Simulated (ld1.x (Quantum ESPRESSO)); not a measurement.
# molybdenum (Mo): RRKJ pseudisation with LDA (PZ), scalar-relativistic reference atom.

ld1.x (Quantum ESPRESSO) 7.5 was run on this input:

```
&input
   title='Mo', zed=42., rel=1, dft='PZ', iswitch=3,
   config='[Kr] 4d5 5s1 5p0',
   nld=3, rlderiv=2.05, eminld=-7.0, emaxld=5.0, deld=0.02
 /
 &inputp
   pseudotype=2, tm=.false., rho0=0.001, lloc=-1, rcloc=1.25,
   nlcc=.true.,
   file_pseudopw='Mo.UPF', file_wfcaegen='ae.wfc', file_wfcncgen='nc.wfc', file_beta='beta', file_chi='chi'
 /
3
4S  1  0   2.00   0.00  1.90  1.90  0.0
4P  2  1   6.00   0.00  1.70  1.70  0.0
4D  3  2   5.00   0.00  1.60  1.60  0.0
 &test
   configts(1)='4s2 4p6 4d5 5s1 5p0'
 /
```

Command:

```bash
ld1.x < Mo.in > Mo.out
```

The program printed (shortened: banner, matrices, multipoles, cross overlaps and the repeated all-electron block are left out):

```
Program LD1 v.7.5
     --------------------------- All-electron run ----------------------------

     Mo
     scalar relativistic calculation

     atomic number is 42.00
     dft =PZ   lsd =0 sic =0 latt =0  beta=0.20 tr2=1.0E-14
     Exchange-correlation= PZ
                           (   1   1   0   0   0   0   0)
     mesh =1229 r(mesh) = 100.71859 a.u. xmin = -7.00 dx = 0.01250
     1 Ry =  13.60569312 eV, c = 137.03599908

     n l     nl                  e(Ry)          e(Ha)          e(eV)
     1 0     1S 1( 2.00)     -1454.9210      -727.4605    -19795.2089
     2 0     2S 1( 2.00)      -205.5373      -102.7687     -2796.4780
     2 1     2P 1( 6.00)      -183.8859       -91.9429     -2501.8949
     3 0     3S 1( 2.00)       -34.9437       -17.4719      -475.4333
     3 1     3P 1( 6.00)       -27.8490       -13.9245      -378.9046
     4 0     4S 1( 2.00)        -4.7350        -2.3675       -64.4234
     4 1     4P 1( 6.00)        -2.8362        -1.4181       -38.5886
     3 2     3D 1(10.00)       -16.2667        -8.1333      -221.3197
     4 2     4D 1( 5.00)        -0.2893        -0.1446        -3.9355
     5 0     5S 1( 1.00)        -0.3182        -0.1591        -4.3294
     5 1     5P 1( 0.00)        -0.0856        -0.0428        -1.1646

     final scf error:  1.6E-15 reached in  25 iterations

     Etot =   -8088.835692 Ry,   -4044.417846 Ha, -110054.216145 eV

     Ekin =    8337.855081 Ry,    4168.927541 Ha,  113442.297540 eV
     Encl =  -19502.610958 Ry,   -9751.305479 Ha, -265346.539798 eV
     Eh   =    3314.330119 Ry,    1657.165059 Ha,   45093.758502 eV
     Exc  =    -238.409933 Ry,    -119.204967 Ha,   -3243.732389 eV

     normalization and overlap integrals

     s(1S/1S) =  1.000000  <r> =   0.0352  <r2> =    0.0017  r(max) =   0.0229
     s(2S/2S) =  1.000000  <r> =   0.1539  <r2> =    0.0279  r(max) =   0.1303
     s(2P/2P) =  1.000000  <r> =   0.1340  <r2> =    0.0219  r(max) =   0.1041
     s(3S/3S) =  1.000000  <r> =   0.4297  <r2> =    0.2116  r(max) =   0.3819
     s(3P/3P) =  1.000000  <r> =   0.4312  <r2> =    0.2165  r(max) =   0.3771
     s(4S/4S) =  1.000000  <r> =   1.1060  <r2> =    1.3889  r(max) =   0.9874
     s(4P/4P) =  1.000000  <r> =   1.2369  <r2> =    1.7592  r(max) =   1.0643
     s(3D/3D) =  1.000000  <r> =   0.4156  <r2> =    0.2078  r(max) =   0.3206
     s(4D/4D) =  1.000000  <r> =   2.0033  <r2> =    5.0833  r(max) =   1.3838
     s(5S/5S) =  1.000000  <r> =   3.5465  <r2> =   14.4733  r(max) =   2.9295
     s(5P/5P) =  1.000000  <r> =   5.1486  <r2> =   31.2714  r(max) =   4.0545

     ------------------------ End of All-electron run ------------------------

     --------------------- Generating NC pseudopotential ---------------------

      Generating local potential from pseudized AE potential:
      Matching radius rcloc =   1.2500

      Local pseudo, rcloc= 1.237 Estimated cut-off energy=    16.26 Ry

      Computing core charge for nlcc:

       r > 0.72 : true rho core
       r < 0.72 : rho core = a sin(br)/r    a=  27.24  b=   3.74

      Integrated core pseudo-charge :   7.68

      Wfc   4S  rcut= 1.891  Estimated cut-off energy=       15.55 Ry
      Using 4 Bessel functions for this wfc, rho(0) = 0.001
      This function has    0 nodes for 0 < r <    1.891

      Wfc   4P  rcut= 1.711  Estimated cut-off energy=       62.06 Ry
      This function has    0 nodes for 0 < r <    1.711

      Wfc   4D  rcut= 1.588  Estimated cut-off energy=       91.59 Ry
      This function has    0 nodes for 0 < r <    1.588

     ------------------- End of pseudopotential generation -------------------

     Computing logarithmic derivative in   2.05156
     Computing logarithmic derivative in   2.05156
     Computing the partial wave expansion
     R is outside the sphere for l=    0 j= 0.00
     R is outside the sphere for l=    1 j= 0.00
     R is outside the sphere for l=    2 j= 0.00

     ---------------------- Testing the pseudopotential ----------------------

     Mo
     scalar relativistic calculation

     atomic number is 42.00   valence charge is 14.00
     dft =PZ   lsd =0 sic =0 latt =0  beta=0.20 tr2=1.0E-14
     mesh =1229 r(mesh) = 100.71859 xmin = -7.00 dx = 0.01250

     n l     nl             e AE (Ry)        e PS (Ry)    De AE-PS (Ry)
     1 0     4S   1( 2.00)       -4.73503       -4.73503       -0.00000
     2 1     4P   1( 6.00)       -2.83621       -2.83621        0.00000
     3 2     4D   1( 5.00)       -0.28925       -0.28925       -0.00000
     2 0     5S   1( 1.00)       -0.31821       -0.32107        0.00286
     3 1     5P   1( 0.00)       -0.08560       -0.08760        0.00200

     eps = 1.2E-16  iter = 12

     Etot =   -8088.835692 Ry,   -4044.417846 Ha, -110054.216145 eV
     Etotps =  -152.423609 Ry,     -76.211804 Ha,   -2073.828848 eV

     Ekin =      45.132190 Ry,      22.566095 Ha,     614.054728 eV
     Encl =    -295.919568 Ry,    -147.959784 Ha,   -4026.190827 eV
     Ehrt =     112.188129 Ry,      56.094065 Ha,    1526.397255 eV
     Ecxc =     -33.639910 Ry,     -16.819955 Ha,    -457.694296 eV
     (Ecc =     -15.763026 Ry,      -7.881513 Ha,    -214.466899 eV)
     Epseu=      19.815550 Ry,       9.907775 Ha,     269.604292 eV

     ---------------------- End of pseudopotential test ----------------------
```

ld1.x takes every shell without a wave as core, so the model core holds the 5s electrons as well and exchange and correlation see them twice. This cancels in the reference configuration, but the file is broken for other ones, and its errors say nothing about a proper core correction.

Generation and configuration tests took about 8.6 s on one core of a shared server CPU.
